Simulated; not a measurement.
Total energies of CH₅BOSSi.

Z-matrix (Å, degrees):
```
C
S 1 1.746
B 1 1.489 2 121.6
O 1 1.336 2 116.6 3 -174.3
H 2 1.355 1 97.9 3 -145.1
Si 3 1.874 1 116.0 2 25.3
H 3 1.194 1 121.2 2 -160.2
H 4 0.965 1 111.1 2 7.0
H 6 1.485 3 126.4 1 7.0
H 6 1.488 3 124.6 1 179.6
```

Total charge 0; spin multiplicity 1. The bonds changed during the relaxation, so this is another structure than the one it started from. The geometry is a stationary point of PBE0-D4/def2-TZVP. It is one conformer, not always the lowest. Basis def2-TZVPP.

RPA on PBE orbitals: Hartree–Fock energy of these orbitals -826.70020 Eh, correlation -1.36343 Eh (frozen core).

| functional | energy without D4 (Eh) | D4 term (kJ/mol) |
| --- | --- | --- |
| LDA (SPW92) | -825.16275 | – |
| PBE | -828.39159 | -25.7 |
| revPBE | -828.71083 | -75.0 |
| BLYP | -828.83493 | -56.7 |
| r2SCAN | -828.74877 | -6.1 |
| PBE0 | -828.45136 | -21.8 |
| B3LYP | -828.92277 | -42.0 |
| r2SCAN0 | -828.71512 | -7.3 |
| HSE06 (plane-wave form) | -828.43055 | -20.5 |
| LC-ωPBE | -828.55790 | – |
| ωB97X-V | -828.71587 | – |
| ωB97M-V | -828.77052 | – |
| B2PLYP | -828.51593 | – |
| PBE-QIDH | -828.25122 | – |

Problem. Give the same for B97M-V, r2SCANh, BHLYP, CAM-B3LYP. (Estimate.)

Solution. Computed: 
```tsv
functional	energy without D4 (Eh)	D4 term (kJ/mol)
B97M-V	-828.69532	–
r2SCANh	-828.73474	-6.6
BHLYP	-828.78754	-33.4
CAM-B3LYP	-828.81903	-22.4
```

B3LYP takes the VWN-RPA correlation (the form of Gaussian; ORCA's B3LYP/G). HSE06 is the plane-wave form, built on full-range PBE exchange. The double hybrids freeze the cores in their second-order part.

LC-ωPBE has ω = 0.4 bohr⁻¹.

Wall times of runs on this molecule (10 atoms): LC-wPBE/def2-TZVPP single point, 2.3 s; PBE0-D4/def2-TZVPP single point, 2.7 s; wB97X-V/def2-TZVPP single point, 7 s; wB97M-V/def2-TZVPP single point, 10 s; PBE0-D4/def2-TZVP relaxation, 24 s; PBE0-D4/def2-TZVP vibrational analysis, 2 min. They ran on 4 threads of Arm Neoverse V2. The hosts were shared, and the program was a development build.
